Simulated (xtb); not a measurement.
C₅H₉O₃, charge -1, singlet, geometry from GFN2-xTB (a state made from the parent by changing its charge); GFN2-xTB (xtb 6.7.1).

The xtb input:
```
$ xtb mol.xyz --gfn 2 --chrg -1 --uhf 0 --json

# file mol.xyz
17

C      2.76428167     0.02032316     0.86952861
C      1.61935046    -0.12416121    -0.12695538
O      1.74840559    -0.69107871    -1.19529565
O      0.53081980     0.45026855     0.33963106
C     -0.73141036     0.25234398    -0.30773061
C     -1.46598556     1.57603375    -0.39246745
C     -1.62289177    -0.78122846     0.52706274
O     -2.82637619    -0.90020259     0.05958777
H      3.71423001    -0.00073276     0.34211685
H      2.65562580     0.94510300     1.42887293
H      2.72735988    -0.81634912     1.56509304
H     -0.56533635    -0.16719652    -1.30447630
H     -1.41389722     2.08334797     0.56928856
H     -1.06289584     2.22800338    -1.16842192
H     -2.50371578     1.32524240    -0.60645914
H     -0.99847619    -1.73438772     0.52675964
H     -1.55575428    -0.39479586     1.59921369
```

Write the output that xtb gives for this input, abridged.


```
   ID    Z sym.   atoms
    1    6 C      1, 2, 5-7
    2    8 O      3, 4, 8
    3    1 H      9-17

           -------------------------------------------------
          |                Calculation Setup                |
           -------------------------------------------------

           -------------------------------------------------
          |                 G F N 2 - x T B                 |
           -------------------------------------------------

          ...................................................
          :                      SETUP                      :
          :.................................................:
          :  # basis functions                  41          :
          :  # atomic orbitals                  41          :
          :  # shells                           25          :
          :  # electrons                        48          :
          :  max. iterations                   250          :
          :  Hamiltonian                  GFN2-xTB          :
          :  restarted?                      false          :
          :  GBSA solvation                  false          :
          :  PC potential                    false          :
          :  electronic temp.          300.0000000     K    :
          :  accuracy                    1.0000000          :
          :  -> integral cutoff          0.2500000E+02      :
          :  -> integral neglect         0.1000000E-07      :
          :  -> SCF convergence          0.1000000E-05 Eh   :
          :  -> wf. convergence          0.1000000E-03 e    :
          :  Broyden damping             0.4000000          :
          :  net charge                         -1          :
          :  unpaired electrons                  0          :
          ...................................................

 iter      E             dE          RMSdq      gap      omega  full diag
   1    -27.7991810 -0.277992E+02  0.480E+00    5.47       0.0  T
   2    -27.9226303 -0.123449E+00  0.235E+00    1.99       1.0  T
   3    -27.9318450 -0.921467E-02  0.131E+00    1.44       1.0  T
   4    -27.9310147  0.830260E-03  0.507E-01    0.81       1.0  T
   5    -27.9327381 -0.172345E-02  0.376E-01    1.66       1.0  T
   6    -27.9346342 -0.189602E-02  0.102E-01    1.30       1.0  T
   7    -27.9347446 -0.110397E-03  0.406E-02    1.20       1.0  T
   8    -27.9347451 -0.536643E-06  0.669E-03    1.20       3.6  T
   9    -27.9347453 -0.246560E-06  0.386E-03    1.20       6.3  T
  10    -27.9347455 -0.120131E-06  0.113E-03    1.20      21.4  T
  11    -27.9347455 -0.126052E-07  0.303E-04    1.20      80.1  T
  12    -27.9347455 -0.523848E-10  0.158E-04    1.20     153.9  T

   *** convergence criteria satisfied after 12 iterations ***

         :::::::::::::::::::::::::::::::::::::::::::::::::::::
         ::                     SUMMARY                     ::
         :::::::::::::::::::::::::::::::::::::::::::::::::::::
         :: total energy             -27.681467819281 Eh    ::
         :: gradient norm              0.000044330476 Eh/a0 ::
         :: HOMO-LUMO gap              1.200523646776 eV    ::
         ::.................................................::
         :: SCC energy               -27.934709498048 Eh    ::
         :: -> isotropic ES            0.218858597441 Eh    ::
         :: -> anisotropic ES          0.004137653202 Eh    ::
         :: -> anisotropic XC         -0.000920289753 Eh    ::
         :: -> dispersion             -0.011502322909 Eh    ::
         :: repulsion energy           0.253241678767 Eh    ::
         :: add. restraining           0.000000000000 Eh    ::
         :: total charge              -1.000000000000 e     ::
         :::::::::::::::::::::::::::::::::::::::::::::::::::::

           -------------------------------------------------
          |                Property Printout                |
           -------------------------------------------------

    * Orbital Energies and Occupations

         #    Occupation            Energy/Eh            Energy/eV
      -------------------------------------------------------------
         1        2.0000           -0.5961713             -16.2226
       ...           ...                  ...                  ...
        12        2.0000           -0.3728690             -10.1463
        13        2.0000           -0.3665734              -9.9750
        14        2.0000           -0.3536015              -9.6220
        15        2.0000           -0.3429128              -9.3311
        16        2.0000           -0.3355250              -9.1301
        17        2.0000           -0.3144320              -8.5561
        18        2.0000           -0.3116258              -8.4798
        19        2.0000           -0.2802106              -7.6249
        20        2.0000           -0.2791533              -7.5961
        21        2.0000           -0.2720172              -7.4020
        22        2.0000           -0.2545888              -6.9277
        23        2.0000           -0.1344824              -3.6595
        24        2.0000           -0.1284562              -3.4955 (HOMO)
        25                         -0.0843378              -2.2949 (LUMO)
        26                          0.1532785               4.1709
        27                          0.2363519               6.4315
        28                          0.2636721               7.1749
        29                          0.2687698               7.3136
        30                          0.2806241               7.6362
        31                          0.2949840               8.0269
        32                          0.3032286               8.2513
        33                          0.3135986               8.5335
        34                          0.3184826               8.6664
        35                          0.3195493               8.6954
       ...                                ...                  ...
        41                          0.7710704              20.9819
      -------------------------------------------------------------
                  HL-Gap            0.0441184 Eh            1.2005 eV
             Fermi-level           -0.1063962 Eh           -2.8952 eV

     #   Z          covCN         q      C6AA      α(0)
     1   6 C        3.752    -0.134    23.131     6.859
     2   6 C        2.705     0.348    21.083     7.516
     3   8 O        0.856    -0.470    23.135     6.449
     4   8 O        1.705    -0.277    18.599     5.823
     5   6 C        3.732     0.094    19.118     6.241
     6   6 C        3.752    -0.096    22.390     6.748
     7   6 C        3.651     0.180    18.004     6.094
     8   8 O        0.855    -0.719    29.237     7.249
     9   1 H        0.925     0.046     2.371     2.408
    10   1 H        0.925     0.046     2.367     2.406
    11   1 H        0.925     0.051     2.304     2.374
    12   1 H        0.924     0.023     2.690     2.565
    13   1 H        0.925     0.027     2.630     2.536
    14   1 H        0.924     0.005     2.980     2.700
    15   1 H        0.925     0.072     2.065     2.247
    16   1 H        0.915    -0.098     5.501     3.669
    17   1 H        0.914    -0.098     5.493     3.666

 Mol. C6AA /au·bohr⁶  :       2790.978632
 Mol. C8AA /au·bohr⁸  :      58358.720150
 Mol. α(0) /au        :         77.548537

Wiberg/Mayer (AO) data.
largest (>0.10) Wiberg bond orders for each atom

 ---------------------------------------------------------------------------
     #   Z sym  total        # sym  WBO       # sym  WBO       # sym  WBO
 ---------------------------------------------------------------------------
     1   6 C    3.996 --     9 H    0.986    10 H    0.984    11 H    0.970
                             2 C    0.963
     2   6 C    3.932 --     3 O    1.657     4 O    1.188     1 C    0.963
     3   8 O    1.977 --     2 C    1.657     4 O    0.178
     4   8 O    2.336 --     2 C    1.188     5 C    0.902     3 O    0.178
     5   6 C    3.870 --     6 C    1.010    12 H    0.968     4 O    0.902
                             7 C    0.857
     6   6 C    3.995 --     5 C    1.010    14 H    0.988    13 H    0.987
                            15 H    0.974
     7   6 C    3.978 --     8 O    1.236    17 H    0.923    16 H    0.922
                             5 C    0.857
     8   8 O    1.520 --     7 C    1.236
     9   1 H    0.997 --     1 C    0.986
    10   1 H    0.997 --     1 C    0.984
    11   1 H    0.995 --     1 C    0.970
    12   1 H    0.999 --     5 C    0.968
    13   1 H    0.999 --     6 C    0.987
    14   1 H    1.000 --     6 C    0.988
    15   1 H    0.994 --     6 C    0.974
    16   1 H    0.990 --     7 C    0.922
    17   1 H    0.990 --     7 C    0.923
 ---------------------------------------------------------------------------

Topologies differ in total number of bonds
Writing topology from bond orders to xtbtopo.mol

molecular dipole:
                 x           y           z       tot (Debye)
 q only:        2.806       1.704       0.489
   full:        3.257       1.811       0.718       9.646
molecular quadrupole (traceless):
                xx          xy          yy          xz          yz          zz
 q only:      -16.737      -8.182       7.781       7.127      -1.582       8.956
  q+dip:      -21.503      -8.845      10.086       6.902      -2.545      11.417
   full:      -21.020      -8.644      10.198       7.187      -3.003      10.823

           -------------------------------------------------
          | TOTAL ENERGY              -27.681467819281 Eh   |
          | GRADIENT NORM               0.000044330476 Eh/α |
          | HOMO-LUMO GAP               1.200523646776 eV   |
           -------------------------------------------------

normal termination of xtb
```
